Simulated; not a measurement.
`C=CCC(F)Cl` + `BO` → `BOC(F)Cl` + propene  (substitution at a C–C bond)

Gas-phase electronic energies from the program, PBE0-D4/def2-TZVP geometries. CCSD(T)/CBS adds triple-zeta CCSD(T) − MP2 to the extrapolated MP2 energy (def2 sets, frozen cores). This one scheme is used for every species. Functionals use def2-TZVPP. Each species was taken in one conformer, which may not be the lowest.

Task: Is it downhill or uphill in electronic energy at CCSD(T)/CBS, and by how much? (Estimate.)

Result: The calculation gave: Uphill: ΔE = +33.4 kJ/mol.

Task: What do these levels give: r2SCAN-D4, r2SCANh-D4, PBE, r2SCAN, MP2/def2-SVP, SCS-MP2/def2-TZVPP? (Best estimate.)

Result: Computed: r2SCAN-D4 24.0, r2SCANh-D4 24.8, PBE 21.8, r2SCAN 22.9, MP2/def2-SVP 34.9, SCS-MP2/def2-TZVPP 32.1 kJ/mol.

Task: What do rigid-rotor, harmonic-oscillator terms from PBE0-D4/def2-TZVP frequencies (298.15 K, 1 bar) make of the CCSD(T)/CBS value? (Best estimate.)

Result: The calculation gave: ΔZPE = -1.7 kJ/mol, ΔH = +31.1 kJ/mol, ΔS = 6 J/(mol·K), ΔG = +29.2 kJ/mol.

Largest T1 diagnostic among the species: 0.014.

In def2-TZVPP, CCSD(T) changes the Hartree–Fock value by +13.5 kJ/mol (the triples alone add +0.8 kJ/mol) and MP2 changes it by +18.9 kJ/mol. From BLYP to BHLYP (50 % exact exchange), in def2-TZVPP and without D4, ΔE moves by +3.5 kJ/mol.

Wall-clock times of runs on species here (5 to 12 atoms): PBE0-D4/def2-TZVPP single point (4 runs), 0.65 to 4.2 s each; PBE0-D4/def2-TZVP vibrational analysis (4 runs), 13 s to 4 min each. They ran on 2 to 4 threads of Arm Neoverse V1 or Arm Neoverse V2 (where recorded). Some hosts were shared, so the times are rough. The program was a development build.
